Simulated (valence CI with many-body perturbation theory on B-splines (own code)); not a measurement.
Values are calculated unless marked as measured or tabulated.
Sensitivity of CI+MBPT for Lr XXXIX

Method: configuration interaction combined with many-body perturbation theory (CI+MBPT): five valence electrons over a frozen Dirac-Fock core [Kr] 4d10 4f14, a basis of 6 s, 6 p, 5 d, 3 f, 1 g functions for each j, with the one-electron correlation potential Σ1 (screened to all orders), the two-electron term Σ2, the three-electron term Σ3, Breit, model QED; selected single and double excitations, second order for the rest, scaled by the run's own slope (own B-spline code, finite nucleus).

No measured spectrum was set against this ion. As an estimate, large intervals hold to a few tenths of a per cent, small ones and those within an open d or f shell to about a per cent. The list stops below the first excitations out of the core.

The reference run has the lowest level (5s^2 5p1/2^2 5p3/2) J=3/2 and an ionisation energy of 1397.94 eV. Its largest variational space holds 10000 state functions.

Levels are named by their leading jj configuration (3d3/2^4 stands for four electrons in 3d with j = 3/2), which in mixed levels can hold well under half, so a name can repeat and another be missing.

Changed runs:
A. shift of the energy in Σ1 (hartree) 0 → 20.544
B. Breit term on → off; QED terms on → off
C. QED terms on → off; screening of Σ1 on → off
D. start configuration 5s2 5p3 → 5s2 6p3 (bad on purpose)

Excitation energies of the reference run in cm⁻¹, and shifts in cm⁻¹:

```tsv
Level	Reference	A	B	C
(5s^2 5p1/2^2 5d3/2) J=3/2	1126970	+4.7	+4444	+3024
(5s^2 5p1/2 5p3/2^2) J=3/2	1173480	+1476	+12714	+772
(5s^2 5p1/2 5p3/2^2) J=5/2	1205430	+1475	+12838	+776
(5s^2 5p1/2 5p3/2^2) J=1/2	1247860	+1475	+12627	+777
(5s^2 5p1/2^2 5d5/2) J=5/2	1381650	+20	+7172	+2746
(5s 5p1/2^2 5p3/2^2) J=5/2	1912100	+3065	+14798	+10485
(5s 5p1/2^2 5p3/2^2) J=1/2	2003440	+3061	+14670	+10426
(5s 5p1/2^2 5p3/2^2) J=3/2	2011010	+3025	+14794	+10252
Ionisation energy (eV)	1397.94	-0.0082	+1.39	+0.43
```

Run D: It gave no result: the start configuration must fill the lowest shells above the core. The program said: "6p is not the lowest shell of its kind above the core".

Cost: 4 of the runs behind this needed 40 to 42 s of wall time each, on one thread of AMD EPYC 9R45 (Zen 5). The hosts were shared with other jobs, which can slow a run.
